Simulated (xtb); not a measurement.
xtb input:

```bash
xtb mol.xyz --gfn 1 --opt tight --chrg 0 --uhf 2
```
mol.xyz:
```
2

Sn    -0.00000000    -0.00000000    -0.28454779
O      0.00000000     0.00000000     1.77842369
```

### Question
Predict the final energy.

### Answer
-6.98325 Eh (GFN1-xTB).
